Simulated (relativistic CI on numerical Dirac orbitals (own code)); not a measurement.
## Energy levels of Cn XXXV

Calculated at this level of theory: Dirac-Coulomb-Breit CI, KLI orbitals optimised for each configuration, model QED, unscaled Slater integrals (own radial code, finite nucleus).

Configurations in the expansion (outside the closed core [Kr] 4d10 4f14): 5s²5p⁶5d¹⁰, 5s²5p⁶5d⁹5f, 5s²5p⁶5d⁹6s, 5s²5p⁶5d⁹5g, 5s²5p⁵5d¹⁰5f, 5s²5p⁶5d⁹6p, 5s²5p⁵5d¹⁰5g, 5s5p⁶5d¹⁰5f, 5s²5p⁶5d⁹6d. Double excitations out of closed p, d and f shells are left out; levels of such configurations are missing from the list, as are those of other unlisted configurations, and high levels can miss mixing partners.

```
No.  Configuration  Term  J  E (10³ cm⁻¹)    %  Next component (%)  Landé g
  1     5s²5p⁶5d¹⁰    ¹S  0           0.0  100                             
  2    5s²5p⁶5d⁹5f   ³P°  0        1583.7  100                             
  3    5s²5p⁶5d⁹5f   ³P°  1        1605.9   74              26 ³D°    1.236
  4    5s²5p⁶5d⁹5f   ³H°  5        1631.6   56              40 ¹H°    1.023
  5    5s²5p⁶5d⁹5f   ³D°  2        1636.0   53              24 ³F°    1.101
  6    5s²5p⁶5d⁹5f   ³F°  3        1654.4   57              19 ³D°    1.069
  7    5s²5p⁶5d⁹5f   ³G°  4        1658.3   49              24 ¹G°    1.025
  8    5s²5p⁶5d⁹5f   ³H°  6        1691.6  100                        1.163
  9    5s²5p⁶5d⁹5f   ¹D°  2        1700.3   51              31 ³P°    1.100
 10    5s²5p⁶5d⁹5f   ³F°  4        1725.4   65              31 ¹G°    1.154
 11    5s²5p⁶5d⁹5f   ³G°  5        1737.9   81              18 ¹H°    1.159
 12    5s²5p⁶5d⁹5f   ³D°  3        1745.8   45              44 ¹F°    1.120
 13    5s²5p⁶5d⁹5f   ³D°  1        1799.9   68              24 ³P°    0.777
 14    5s²5p⁶5d⁹6s    ³D  3        1906.2  100                        1.330
 15    5s²5p⁶5d⁹6s    ¹D  2        1918.7   57               43 ³D    1.068
 16    5s²5p⁶5d⁹5f   ³H°  4        1921.0   82              15 ¹G°    0.835
 17    5s²5p⁶5d⁹5f   ³F°  2        1934.9   46              42 ¹D°    0.894
 18    5s²5p⁶5d⁹5f   ³G°  3        1970.4   70              24 ¹F°    0.826
 19    5s²5p⁶5d⁹5f   ³D°  2        1986.4   44              40 ³P°    1.226
 20    5s²5p⁶5d⁹5f   ³H°  5        2007.2   43              42 ¹H°    1.040
 21    5s²5p⁶5d⁹5f   ³F°  3        2026.4   38              35 ³D°    1.138
 22    5s²5p⁶5d⁹5f   ³G°  4        2031.3   47              29 ¹G°    1.071
 23    5s²5p⁶5d⁹6s    ³D  1        2204.3  100                        0.494
 24    5s²5p⁶5d⁹6s    ³D  2        2212.3   57               43 ¹D    1.090
 25    5s²5p⁶5d⁹5f   ¹P°  1        2224.5   91               6 ³D°    0.975
 26    5s²5p⁶5d⁹6p   ³P°  2        2333.7   50              34 ³D°    1.294
 27    5s²5p⁶5d⁹6p   ³F°  3        2339.6   45              33 ¹F°    1.105
 28    5s²5p⁶5d⁹6p   ³F°  2        2631.9   76              19 ¹D°    0.759
 29    5s²5p⁶5d⁹6p   ³D°  1        2656.2   49              32 ¹P°    0.843
 30    5s²5p⁶5d⁹6p   ³F°  4        3091.1  100                        1.247
 31    5s²5p⁶5d⁹6p   ¹D°  2        3100.1   48              40 ³P°    1.204
 32    5s²5p⁶5d⁹6p   ¹P°  1        3101.9   59              33 ³P°    1.125
 33    5s²5p⁶5d⁹6p   ³D°  3        3113.5   71              27 ¹F°    1.236
 34   5s²5p⁵5d¹⁰5f    ³D  1        3259.0   60   39 5s²5p⁶5d⁹5g ³D    0.497
 35   5s²5p⁵5d¹⁰5f    ³D  2        3302.5   42   33 5s²5p⁶5d⁹5g ³D    1.040
 36   5s²5p⁵5d¹⁰5f    ³F  3        3355.8   37   20 5s²5p⁶5d⁹5g ³F    1.111
 37   5s²5p⁵5d¹⁰5f    ³G  4        3362.1   47               26 ¹G    1.051
 38    5s²5p⁶5d⁹6p   ³P°  0        3375.2  100                             
 39   5s²5p⁵5d¹⁰5f    ¹F  3        3382.5   34   25 5s²5p⁶5d⁹5g ¹F    1.019
 40    5s²5p⁶5d⁹6p   ³P°  1        3395.1   48              44 ³D°    1.021
 41    5s²5p⁶5d⁹6p   ³F°  3        3395.8   53              40 ¹F°    1.065
 42   5s²5p⁵5d¹⁰5f    ³G  5        3399.6   62   32 5s²5p⁶5d⁹5g ³G    1.185
 43    5s²5p⁶5d⁹6p   ³D°  2        3408.6   54              21 ¹D°    1.061
 44    5s²5p⁶5d⁹5g    ³I  7        3434.4  100                        1.140
 45    5s²5p⁶5d⁹5g    ³I  6        3434.8   54               44 ¹I    1.012
```

Energies count from the lowest computed level; ° marks odd parity.

The mean weight of the leading LS term, summed over parents, in these 45 levels is 64 %, and that of the leading jj configuration (from the same eigenvectors) 92 %, so jj coupling describes them better and the LS labels are nominal.

At this charge energies of transitions that change n are usually good to better than 1 %, and those within a shell (Δn = 0) to a few per cent.

LS names give the leading component of a level, which can be under half, so a name can repeat, a term be missing and a line seem to break the LS rules.

Time and hardware: the calculation behind this needed 1.3 s of wall time on one thread of Arm Neoverse N1. The host was shared with other jobs.
